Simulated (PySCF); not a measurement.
# Structure revision by computed shifts

A compound C₅H₁₄Si₂ gives the data below (simulated from a calculation) and was assigned the structure `C=C(C)[Si](C)(C)[SiH3]`.

13C{1H} NMR (computed): δ 155.7 (C), 150.9 (CH2), -0.8 (CH3, 3C).

1H NMR (400 MHz, computed): δ 6.76 (br s, 1H), 6.54 (br s, 1H), 4.24 (s, 3H), 0.15 (s, 9H).

PySCF calculation with geometry from GFN2-xTB and shieldings: GIAO PBE0/pcSseg-1; isolated molecule, one computed conformer, rapidly exchanging positions averaged, no relativistic terms.

Shifts are taken against calculated references (same method and geometry level): 1H, 13C vs TMS.

(1) Compare with the shifts computed for the proposed structure, pairing carbons in order of shift.

(2) Which isomer fits?

Results:

(1) Atoms are numbered as in `[CH2:1]=[C:2]([CH3:3])[Si:4]([CH3:5])([CH3:6])[SiH3:7]`. Each H is labelled by its parent atom.

| atom | computed for proposal | given list | difference |
| --- | --- | --- | --- |
| C2 | 155.9 | 155.7 | +0.2 |
| C1 | 132.7 | 150.9 | -18.2 |
| C3 | 27.6 | -0.8 | +28.4 |
| C5 | -1.5 | -0.8 | -0.7 |
| C6 | -1.5 | -0.8 | -0.7 |

The rms difference is 15.1 ppm and the largest +28.4 ppm at C3 (allylic methyl carbon). The proposal also would give 4 carbon signals, not 3. The proposal doesn't fit.

(2) `InChI=1S/C5H14Si2/c1-5(6)7(2,3)4/h1H2,2-4,6H3`.

- Carbon types of the structure: 1 × C, 1 × CH2, 3 × CH3, leaving 3 H on heteroatoms.
- δC 155.7: fully substituted alkene carbon; an sp2 carbon of a C=C bond.
- δC 150.9: terminal =CH2 carbon; an sp2 carbon of a C=C bond.
- δH 6.76, 6.54: hydrogen on a terminal =CH2 carbon; olefinic region.
- δH 0.15: hydrogen on a methyl carbon bonded to Si; an electropositive neighbour shields it, as in TMS itself.

This is the structure that produced the data.

Shifts are as computed. Against solution values, carbons near 30 ppm lie about +3 ppm off and those near 130 ppm about +5 ppm. Of 1309 compounds with measured shifts, 239 miss one by over three times the rms of a fit or turn the order of signals round; such compounds aren't used in these exercises. Multiplicities follow the n + 1 count of equivalent neighbours, as no J values were calculated; m marks all less simple cases, F and P coupling included.

Of two timed runs behind this (PBE0/pcSseg-1 NMR shielding; inputs of 21 atoms), the shorter took 64 s of wall time and the longer 71 s, on one thread of Arm Neoverse N1. The hosts were shared with other jobs.
